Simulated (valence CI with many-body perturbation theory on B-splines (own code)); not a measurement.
**From CI to CI+MBPT in Cn97+**

Calculated by relativistic CI+MBPT: five valence electrons over a frozen Dirac-Fock core [Ne], radial functions for each j: 9 s, 9 p, 8 d, 6 f, 3 g, 1 h, with the one-electron correlation potential Σ1, the two-electron term Σ2, the three-electron term Σ3, Breit, model QED; selected CI, second order for the rest (own B-spline code, finite nucleus).

The last digits are not significant, and no measured levels were compared; by estimate large intervals hold to a few tenths of a per cent, small ones and those within an open d or f shell to about a per cent. Among the levels kept, up to 620 cm⁻¹ of a level comes from second order outside the variational space, and about a tenth of that is noise between levels of different J, which matters for small intervals. The start configuration was taken from a lighter ion of the sequence.

Each rung adds one term. CI alone is the Dirac-Coulomb CI over the frozen core; QED comes last and gives the full result, which names the levels. Energies are above (3s^2 3p1/2^2 3p3/2) J=3/2 on the same rung, in eV.

Levels are named by their leading jj configuration (3d3/2^4 stands for four electrons in 3d with j = 3/2), which in mixed levels can hold well under half, so a name can repeat and another be missing. Letters in brackets count levels of one name in rising energy.

```
                             Level  CI alone     Σ1     Σ2     Σ3   Breit     QED    Full
        (3s^2 3p1/2^2 3d3/2) J=3/2     403.1  -0.43  -0.42  -0.40   +0.68   -6.44   396.1
        (3s^2 3p1/2^2 3d5/2) J=5/2     980.3  +0.02  -0.60  -0.56   -9.85   -5.32   964.0
        (3s^2 3p1/2 3p3/2^2) J=3/2    2991.7  +0.76  +0.70  -0.06  -33.36   -0.49  2959.3
        (3s^2 3p1/2 3p3/2^2) J=5/2    3010.3  +0.76  +0.65  -0.10  -35.80   -0.51  2975.3
        (3s^2 3p1/2 3p3/2^2) J=1/2    3035.0  +0.76  +0.61  -0.13  -32.40   -0.53  3003.4
        (3s 3p1/2^2 3p3/2^2) J=5/2    3331.6  +0.25  +0.39  +0.11  -15.53  -18.02  3298.8
(3s^2 3p1/2 3p3/2 3d3/2) J=3/2 [a]    3368.1  +0.29  +0.30  -0.11  -24.81  -11.01  3332.8
(3s^2 3p1/2 3p3/2 3d3/2) J=5/2 [a]    3387.5  +0.33  +0.31  -0.35  -35.23   -7.37  3345.2
        (3s 3p1/2^2 3p3/2^2) J=1/2    3378.6  +0.27  +0.32  -0.04  -22.04  -10.79  3346.3
(3s^2 3p1/2 3p3/2 3d3/2) J=1/2 [a]    3393.8  +0.32  +0.26  -0.31  -25.89  -12.35  3355.9
(3s^2 3p1/2 3p3/2 3d3/2) J=3/2 [b]    3397.0  +0.32  +0.18  -0.31  -29.33  -10.26  3357.6
    (3s^2 3p1/2 3p3/2 3d3/2) J=7/2    3408.0  +0.34  +0.31  -0.41  -38.42   -6.93  3362.9
(3s^2 3p1/2 3p3/2 3d3/2) J=5/2 [b]    3466.3  +0.33  -0.36  -0.52  -33.71   -7.54  3424.5
(3s^2 3p1/2 3p3/2 3d3/2) J=1/2 [b]    3489.1  +0.32  -0.60  -0.48  -27.66   -9.82  3450.9
(3s^2 3p1/2 3p3/2 3d3/2) J=3/2 [c]    3497.6  +0.31  -0.90  -0.46  -25.92  -11.70  3459.0
(3s 3p1/2^2 3p3/2 3d3/2) J=5/2 [a]    3727.7  -0.18  +0.01  -0.24  -13.38  -25.16  3688.7
(3s 3p1/2^2 3p3/2 3d3/2) J=3/2 [a]    3728.6  -0.18  -0.04  -0.23  -11.89  -25.12  3691.2
(3s 3p1/2^2 3p3/2 3d3/2) J=1/2 [a]    3733.1  -0.18  +0.01  -0.21   -9.74  -25.45  3697.5
    (3s 3p1/2^2 3p3/2 3d3/2) J=7/2    3749.7  -0.18  -0.02  -0.29  -15.55  -25.49  3708.1
(3s 3p1/2^2 3p3/2 3d3/2) J=3/2 [b]    3772.4  -0.17  -0.23  -0.37  -15.73  -22.99  3732.9
        (3s^2 3p1/2 3d3/2^2) J=5/2    3779.7  -0.14  -0.15  -0.49  -26.64  -17.50  3734.8
(3s 3p1/2^2 3p3/2 3d3/2) J=1/2 [b]    3793.0  -0.17  -0.29  -0.41  -14.44  -22.65  3755.0
(3s 3p1/2^2 3p3/2 3d3/2) J=5/2 [b]    3826.4  -0.14  -0.64  -0.56  -21.43  -21.69  3782.0
        (3s^2 3p1/2 3d3/2^2) J=1/2    3895.3  -0.11  -0.83  -0.77  -25.82  -16.26  3851.5
        (3s^2 3p1/2 3d3/2^2) J=3/2    3910.5  -0.11  -1.35  -0.86  -28.14  -16.28  3863.7
(3s^2 3p1/2 3p3/2 3d5/2) J=7/2 [a]    3939.3  +0.78  +0.37  -0.36  -43.49   -5.81  3890.7
    (3s^2 3p1/2 3p3/2 3d5/2) J=9/2    3962.3  +0.78  +0.39  -0.45  -48.07   -5.82  3909.2
(3s^2 3p1/2 3p3/2 3d5/2) J=3/2 [a]    3962.7  +0.78  +0.12  -0.46  -42.64   -5.85  3914.6
(3s^2 3p1/2 3p3/2 3d5/2) J=5/2 [a]    3971.1  +0.78  +0.17  -0.50  -45.20   -5.83  3920.6
(3s^2 3p1/2 3p3/2 3d5/2) J=5/2 [b]    3993.2  +0.78  -0.18  -0.65  -43.01   -5.92  3944.3
(3s^2 3p1/2 3p3/2 3d5/2) J=7/2 [b]    4004.5  +0.78  -0.07  -0.67  -46.74   -5.84  3952.0
```

The middle columns are the shifts that each term adds.

Q: How does the ionisation energy move along the ladder, and which term matters most?

A: CI alone 16146, + Σ1 16147, + Σ2 16147, + Σ3 16146, + Breit 16128, + QED 16122 eV. The largest step is Breit, -19 eV.

The run behind this took 5.3 min on one thread of Arm Neoverse N1. The host was shared, so the time is rough.
